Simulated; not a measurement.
Values are calculated unless marked as measured or tabulated.
Question: These are the eigenvalues of the occupied orbitals of an atom or ion with whole-number occupations (hartree). Code: a radial shooting solver on a logarithmic mesh with Libxc functionals. Model: Dirac Kohn-Sham, PBE, spin-unpolarised, spherical densities, finite nucleus; Fermi nuclear charge, rms radius of each element as measured or else 0.836 A^(1/3) + 0.57 fm.

| orbital | eigenvalue |
|---|---|
| 1s1/2 | -3620.228 |
| 2s1/2 | -663.3011 |
| 2p1/2 | -638.7593 |
| 2p3/2 | -537.6765 |
| 3s1/2 | -166.9059 |
| 3p1/2 | -155.6898 |
| 3p3/2 | -132.8238 |
| 3d3/2 | -114.4876 |
| 3d5/2 | -109.6990 |
| 4s1/2 | -44.04155 |
| 4p1/2 | -39.08058 |
| 4p3/2 | -33.32605 |
| 4d3/2 | -25.26491 |
| 4d5/2 | -24.19129 |
| 4f5/2 | -13.66710 |
| 4f7/2 | -13.40669 |
| 5s1/2 | -12.81986 |
| 5p1/2 | -10.99414 |
| 5p3/2 | -9.73750 |
| 5d3/2 | -7.03328 |
| 5d5/2 | -6.84400 |

Which element is it, and in what charge state? The configuration may be excited.

Answer: Z = 86, radon, charge +10: Rn10+ in [Xe] 4f14 5d(3/2: 4, 5/2: 4). The list shows which subshells hold electrons but not how many an open one holds; the 1s level, -3620.2 hartree, gives Z - s = 85.1 by -(Z - s)^2/2, which with screening and relativity narrows Z to a few neighbours, and the depths of the outer levels then fix element, charge and occupations together.

Timing: the calculation behind this took 0.12 s of wall time on one thread (processor not recorded).
